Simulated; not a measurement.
Ta I, 73 electrons, occupied as [Xe] 4f14 5d3 6s2.

All-electron calculation, scalar-relativistic Kohn-Sham, LDA (Slater exchange, VWN5 correlation), spin-polarised, spherical densities, finite nucleus; open shells are filled with parallel spins first (spin-orbit coupling, left out, can overturn this in heavy ions); Fermi nuclear charge, rms radius 5.3507 fm. Program: a radial shooting solver on a logarithmic mesh with Libxc functionals.

Energy parts (eV):
total: -424311.23
kinetic: 465921.16
electron-nucleus: -1048020.30
Hartree: 166113.09
exchange-correlation: -8325.19

Orbitals (lengths in bohr, moments of r in powers of bohr; <r^-3> diverges for s and p1/2; r(max) is where P^2 peaks; r(90%) holds 90 % of the orbital's charge):
orbital	occ.	eigenvalue (eV)	r(90%)	<r^-3>	<r^4>	r(max)
1s down	1	-67289.10	0.0340	-	6.221e-07	0.01169
1s up	1	-67289.09	0.0340	-	6.221e-07	0.01169
2s up	1	-11562.79	0.123	-	0.00009407	0.06691
2s down	1	-11562.69	0.122	-	0.00009407	0.06691
2p up	3	-10139.80	0.115	18730	0.00007333	0.05478
2p down	3	-10139.72	0.115	18730	0.00007333	0.05477
3s up	1	-2648.157	0.301	-	0.003476	0.1888
3s down	1	-2648.123	0.301	-	0.003476	0.1888
3p up	3	-2224.727	0.307	4153	0.003722	0.1866
3p down	3	-2224.691	0.307	4153	0.003722	0.1866
3d up	5	-1728.893	0.288	537.2	0.002879	0.1519
3d down	5	-1728.830	0.288	537.2	0.002879	0.1519
4s up	1	-539.0618	0.659	-	0.08234	0.4290
4s down	1	-538.9792	0.659	-	0.08232	0.4290
4p up	3	-400.0340	0.710	961.5	0.1098	0.4496
4p down	3	-399.9502	0.710	961.5	0.1097	0.4497
4d up	5	-221.8360	0.786	105.9	0.1639	0.4614
4d down	5	-221.7286	0.785	105.9	0.1635	0.4614
5s up	1	-73.4158	1.59	-	2.772	0.9887
5s down	1	-72.4506	1.58	-	2.719	0.9862
5p up	3	-39.9732	1.91	132.3	5.737	1.126
5p down	3	-38.6930	1.89	134.8	5.611	1.121
4f up	7	-24.8373	1.08	17.25	0.7070	0.4405
4f down	7	-24.5787	1.07	17.35	0.6733	0.4403
6s up	1	-6.0184	4.77	-	222.6	2.720
6s down	1	-4.9565	5.08	-	285.4	2.809
5d up	3	-4.3427	3.58	5.529	76.59	1.593
5d down	0	-2.8380	3.91	5.273	114.5	1.585
6p up	0	-1.6627	7.15	7.702	1144	3.769
6p down	0	-1.1970	7.94	5.625	1757	4.082
7s up	0	-0.0766	22.8	-	143900	9.184
7s down	0	-0.0359	30.2	-	478300	10.20

The highest occupied level is 5d up at -4.343 eV. The spin density at the nucleus is 0.75 e/bohr^3 (1s -0.07, 2s -0.49, 3s 0.06, 4s 0.30, 5s -9.21, 6s 10.14). The density falls to 0.001 e/bohr^3 at r = 4.87 bohr.

Time and hardware: the calculation behind this took 0.41 s (wall time) on one thread (processor not recorded).
